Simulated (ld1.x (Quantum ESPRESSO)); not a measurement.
**Building the ultrasoft potential for gold (Au) (PBE, scalar-relativistic).**

* Element: gold (Au)
* Generator: ld1.x (Quantum ESPRESSO) 7.5
* Type: ultrasoft
* Functional: PBE
* Relativity: scalar-relativistic
* Frozen core: [Kr] 4d10 4f14
* Valence charge: 19
* Reference configuration: 5s2 5p6 5d10 6s1 6p0
* Partial waves: 5s (bound): rcut 1.25, rcutus 1.50 bohr; 6s (bound): rcut 1.25, rcutus 1.50 bohr; 5p (bound): rcut 1.75, rcutus 1.85 bohr; 6p (bound, empty): rcut 1.75, rcutus 1.85 bohr; 5d (bound): rcut 1.15, rcutus 1.30 bohr; 5d channel at 4 Ry: rcut 1.15, rcutus 1.30 bohr
* Local potential: all-electron potential smoothed inside 1.00 bohr (lloc = -1)
* Core correction: none
* Augmentation charge: PSQ, inside the norm-conserving radii

All-electron outer shells of the reference configuration (PBE, scalar-relativistic, ld1.x):

| shell | level (eV) | outermost node (bohr) | outermost maximum (bohr) |
| --- | --- | --- | --- |
| 4d | -325.90 | 0.20 | 0.41 |
| 5s | -108.37 | 0.48 | 0.84 |
| 4f | -81.12 | – | 0.37 |
| 5p | -59.78 | 0.52 | 0.96 |
| 5d | -6.88 | 0.56 | 1.21 |
| 6s | -5.76 | 1.11 | 2.32 |
| 6p | -0.77 | 1.32 | 3.64 |

Calculated quality:

- Ghost test: ghost state, extra bound levels that the all-electron valence spectrum of the same l lacks: s at -805.1 eV (p not tested); a true bound ghost makes a file unfit for plane-wave use (spherical-Bessel basis up to 400 Ry, 20 bohr box)
- Configuration tests: test run stopped at test 1 of 7 (negative rho)
- Lowest eigenvalue of the overlap operator: -0.29 (p channel); it is negative, so in a basis up to 400 Ry S is not positive definite and the file is unfit for use
- Density cutoff estimated by the generator: 319 Ry

Note: ghost state, extra bound levels that the all-electron valence spectrum of the same l lacks: s at -805.1 eV (p not tested). A true bound ghost makes a file unfit for plane-wave use. Its overlap operator is not positive definite in a basis up to 400 Ry (lowest eigenvalue p -0.29), so the file is unfit for use: the generalised eigenproblem breaks down once the basis is large enough, and its test numbers describe a broken file.

Generation and tests took about 1.5 s on one core of a shared server CPU.
